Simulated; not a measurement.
`C[SiH2]N[SiH2]F` + `[NH]=[Mo](=[NH])([NH2])[OH]` → `C[O][Mo](=[NH])(=[NH])[NH2]` + `F[SiH2]N[SiH3]`  (substitution at a C–Si bond)

Computed with an electronic-structure code on PBE0-D4/def2-TZVP structures; ΔE is electronic, products minus reactants. CCSD(T)/CBS is the MP2 limit (def2-TZVPP, def2-QZVPP) plus CCSD(T) − MP2 in def2-TZVPP, frozen cores. This one scheme is used for every species. Functionals use def2-TZVPP. def2 core potentials past Kr. For Mo outer-core shells are correlated without core-valence functions, which leaves a few kJ/mol of doubt a bond. Each species was taken in one conformer, which may not be the lowest.

(1) Is it downhill or uphill in electronic energy at CCSD(T)/CBS, and by how much? (Best estimate.)

(2) What do these levels give: PBE-D4, r2SCAN-D4, B2PLYP, SCS-MP2/def2-TZVPP, CCSD/def2-TZVPP, HF/CBS(def2)? (An estimate is asked.)

Largest T1 diagnostic among the species: 0.022, so the coupled-cluster value is less sure than usual.

Answers

(1) The program gave: Uphill: ΔE = +97.7 kJ/mol.

(2) The calculation gave: PBE-D4 93.8, r2SCAN-D4 96.9, B2PLYP 91.6, SCS-MP2/def2-TZVPP 90.9, CCSD/def2-TZVPP 93.9, HF/CBS(def2) 85.2 kJ/mol.

From PBE to PBE0 (25 % exact exchange), in def2-TZVPP and without D4, ΔE moves by +3.2 kJ/mol. In def2-TZVPP, CCSD(T) changes the Hartree–Fock value by +7.2 kJ/mol (the triples alone add −1.1 kJ/mol) and MP2 changes it by +11.5 kJ/mol.

Wall times of runs on species here (10 to 13 atoms): PBE-D4/def2-TZVPP single point (4 runs), 2.6 to 3.3 s each on 2 to 4 threads, plus one NVIDIA H100 GPU for one of the runs; CCSD(T)/def2-TZVPP single point (4 runs), 2 s to 6 min each on 2 to 4 threads, plus one NVIDIA H100 GPU for 2 of the runs. They ran on AMD EPYC 7R13 or Arm Neoverse V1. The hosts and some GPUs were shared with other jobs. The program was a development build.
